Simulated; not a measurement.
The potassium ion K17+, configuration [He]. Calculated with a radial shooting solver on a logarithmic mesh with Libxc functionals: non-relativistic Kohn-Sham, LDA (Slater exchange, Perdew-Wang correlation), spin-polarised, spherical densities, point nucleus.

Normalised radial functions P(r) = r R(r), r in bohr:

```
   r/bohr * 1s, o 2s (the largest magnitude, 3.14, reaches the edge; | marks zero, & curves that meet)
 0.006275                             |  o    *
  0.00837                             |  o      *
  0.01116                             |   o        *
  0.01489                             |    o          *
  0.01986                             |     o            *
  0.02649                             |      o              *
  0.03533                             |       o                *
  0.04712                             |       o                  *
  0.06335                             |      o                   *
  0.08449                             |   o                   *
   0.1127                            o|                  *
   0.1503                      o      |            *
   0.2005                 o           |      *
   0.2674             o               |  *
   0.3566              o              |*
   0.4756                   o         *
   0.6344                        o    *
   0.8461                            o*
    1.128                             &
```

1s: eigenvalue -4461.7 eV, 0 radial nodes, <r> = 0.0808 bohr, 90 % of the charge inside 0.144 bohr. 2s (empty): eigenvalue -1044.1 eV, 1 radial node at r = 0.108 bohr, <r> = 0.334 bohr, 90 % of the charge inside 0.509 bohr.

Cost: the calculation behind this took 0.28 s of wall time on one thread (processor not recorded).
